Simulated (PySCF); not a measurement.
## Dipole response of Ra⁺ (radium, charge +1)

[Rn] 6d1, 2D determinant (an excited configuration). All numbers are calculated (PySCF 2.14, scalar relativity by spin-free X2C-1e, in aug-cc-pVTZ-X2C (10s9p7d4f, 100 functions)). Coupled (time-dependent) response in atomic units; α is the mean over directions.

```tsv
method	mean α (bohr³)	α xx, yy, zz	C₆ (like pair)	S(−4)
PBE0	96.15	127.6, 127.6, 33.18	769.1	21530
```

S(−4) is the Cauchy moment in α(ω) = α(0) + S(−4) ω² + …

Spin-orbit coupling is absent.

α(iu) at PBE0:

```csv
u (hartree),α(iu) (bohr³)
0,96.15
0.0500,66.75
0.100,44.41
0.200,27.45
0.300,20.28
0.500,13.42
0.750,9.074
1.00,6.535
1.50,3.849
2.00,2.555
3.00,1.386
5.00,0.6006
```

A single London oscillator, α(iu) = α/(1 + u²/ω²), gives C₆ = (3/4) ω α². Matching the computed C₆ needs ω = 4 × 769.1 / (3 × 96.15²) = 0.111 hartree.

For an ion, C₆ is the dispersion term alone; charge-induced terms of lower order in 1/R come first.

The components differ because the open shell of this determinant is not spherical; for a pure term their mean is the scalar polarisability.

Spin-orbit coupling, absent here, splits the open shell strongly.
